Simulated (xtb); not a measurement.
C2F2N (SMILES N#C[C](F)F), doublet, at a GFN2-xTB geometry, atoms displaced at random by about 0.1 Å a coordinate. Base run: GFN1-xTB (xtb).

xtb was given this input:
```
$ xtb mol.xyz --gfn 1 --uhf 1 --opt --json

# file mol.xyz
5

C      0.09936053    -0.02974841    -0.35672300
C      0.09095099     0.30660095     0.98624046
F      1.21231017    -0.37896194    -0.94749347
F     -1.12943608    -0.33976712    -1.02359596
N     -0.00427455     0.50023625     2.04682141
```

Each row names what was changed in the base input (with any setting that the change needs).

```json
[
 {"change": "base", "ΔE vs base (µEh)": "0.0", "optimiser steps": "13"},
 {"change": "opt level = vtight", "ΔE vs base (µEh)": "0.0", "optimiser steps": "14"},
 {"change": "opt level = loose", "ΔE vs base (µEh)": "50.9", "optimiser steps": "8"},
 {"change": "engine = inertial", "ΔE vs base (µEh)": "10.0", "optimiser steps": "-"},
 {"change": "opt level = sloppy", "ΔE vs base (µEh)": "75.8", "optimiser steps": "7"},
 {"change": "opt level = tight", "ΔE vs base (µEh)": "0.0", "optimiser steps": "14"},
 {"change": "engine = lbfgs", "ΔE vs base (µEh)": "0.4", "optimiser steps": "-"},
 {"change": "opt level = crude", "ΔE vs base (µEh)": "100", "optimiser steps": "6"},
 {"change": "alpb = acetone", "ΔE vs base (µEh)": "-3191", "optimiser steps": "12"},
 {"change": "alpb = toluene", "ΔE vs base (µEh)": "-3996", "optimiser steps": "13"}
]
```
